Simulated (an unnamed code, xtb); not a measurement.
## BGeH6N: which of two structures lies lower

Structure I: `N[BH][GeH3]`, a singlet. Structure II: a singlet given by its coordinates. Both are isolated molecules in the gas phase, relaxed with B3LYP-D3(BJ)/def2-SVP; the shapes shown needn't be the lowest conformers.

I (Å):

```xyz
9

B    -0.6754   -2.0444    2.1387
Ge    1.2132   -2.8613    2.3912
N    -1.7742   -2.6126    2.7690
H    -1.7203   -3.4298    3.3680
H    -2.7168   -2.2473    2.6746
H    -0.8515   -1.0701    1.4458
H     2.2114   -1.8546    3.0126
H     1.8376   -3.3233    1.0522
H     1.1888   -4.1019    3.3251
```

II (Å):

```
atom    x (Å)    y (Å)    z (Å)
   B  -0.9782   1.2508   0.3033
  Ge   0.0849  -0.1074  -1.4181
   N  -1.2988  -0.2566   0.1132
   H  -0.0546   1.4965  -0.6839
   H  -2.2500  -0.4711  -0.1774
   H  -1.0278  -0.8675   0.8803
   H  -1.8880   1.9901   0.0106
   H  -0.3191   1.4778   1.2931
   H  -1.1013   0.2817  -2.4191
```

Close contacts (Å): B1–Ge2 2.44, B1–N3 1.55, Ge2–N3 2.07, B1–H4 1.37, B1–H7 1.21, B1–H8 1.21, Ge2–H4 1.77, Ge2–H9 1.60, N3–H5 1.02, N3–H6 1.02.

Quicker runs give these differences E(II) − E(I): GFN2-xTB −32.4 kJ/mol; HF/STO-3G +153.1 kJ/mol (at GFN2-xTB geometries); r2SCAN-D4/def2-SVP +43.5 kJ/mol (at GFN2-xTB geometries).

Task: Which of the two would you expect CCSD(T)/def2-TZVP electronic energies to favour?

Result: Structure I; the calculation gives E(II) − E(I) = +48.6 kJ/mol.

How the difference moves with the method:

```
                level               geometry  E(II) − E(I) (kJ/mol)  departure from the last row (kJ/mol)  job, with rough time for the two
             GFN2-xTB               GFN2-xTB                   −32.4                                 −81.0                      optimisation
            HF/STO-3G               GFN2-xTB                  +153.1                                +104.5              single point, 0.24 s
   r2SCAN-D4/def2-SVP               GFN2-xTB                   +43.5                                  −5.2               single point, 1.5 s
B3LYP-D3(BJ)/def2-SVP  B3LYP-D3(BJ)/def2-SVP                   +36.5                                 −12.1                optimisation, 17 s
         HF/def2-TZVP  B3LYP-D3(BJ)/def2-SVP                   +81.8                                 +33.1           part of the CCSD(T) run
        MP2/def2-TZVP  B3LYP-D3(BJ)/def2-SVP                   +48.9                                  +0.2           part of the CCSD(T) run
    CCSD(T)/def2-TZVP  B3LYP-D3(BJ)/def2-SVP                   +48.6                                                      single point, 19 s
```

GFN2-xTB puts the two in the other order. The largest departure from CCSD(T)/def2-TZVP is that of HF/STO-3G, 104.5 kJ/mol.

With harmonic frequencies from B3LYP-D3(BJ)/def2-SVP (ideal gas, rigid rotor, one conformer each, 298.15 K, 1 atm): on the last row, ΔE + ΔZPE = +56.8, ΔH = +54.3, ΔG = +60.1 kJ/mol.

The correlated steps freeze 11 core orbitals; the filled d shell of Ge is correlated, in a basis made for valence electrons. Mirror images aren't counted in ΔG. Codes used: unnamed code, xtb 6.7.1; the last row on 2 threads of Intel(R) Xeon(R) 6975P-C (Granite Rapids) on a shared host.
